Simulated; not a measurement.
Input: A basis named .json is the Basis Set Exchange file of that set.

Input:
```yaml
crystal:
  periodic: [false, false, false]
  atoms:
    - {symbol: C, position_ang: [-1.70345816, -0.82158574, -0.42605077]}
    - {symbol: C, position_ang: [-0.57951860, 0.05057871, 0.16201849]}
    - {symbol: C, position_ang: [-0.52169045, 1.42769907, -0.49865260]}
    - {symbol: C, position_ang: [0.69230231, -0.73077476, -0.00652922]}
    - {symbol: O, position_ang: [1.86069893, 0.06915361, 0.67621405]}
    - {symbol: H, position_ang: [-2.65467468, -0.30859008, -0.29303817]}
    - {symbol: H, position_ang: [-1.77366522, -1.79206422, 0.06621758]}
    - {symbol: H, position_ang: [-1.55782401, -0.98073214, -1.49585457]}
    - {symbol: H, position_ang: [-0.77544493, 0.15857401, 1.23661376]}
    - {symbol: H, position_ang: [-0.35550657, 1.33457491, -1.57377631]}
    - {symbol: H, position_ang: [0.26553022, 2.06089505, -0.08740342]}
    - {symbol: H, position_ang: [-1.46813513, 1.94616339, -0.35210667]}
    - {symbol: H, position_ang: [0.69901426, -1.69909476, 0.48738837]}
    - {symbol: H, position_ang: [1.04608912, -0.78957378, -1.03264474]}
    - {symbol: H, position_ang: [2.72140072, -0.38873599, 0.66588578]}
    - {symbol: H, position_ang: [1.64181404, 0.34985113, 1.58429050]}
basis:
  gaussian:
    orbitals: cc-pwCVTZ.json
total_charge: 1
magnetization: {spin_polarized: false}
correlation: {method: ccsd_t, frozen_orbitals: {C: 0, H: 0, O: 0}}
```

Which total energy does the run end on?

-233.85102 Eh (CCSD(T,full)/cc-pwCVTZ).
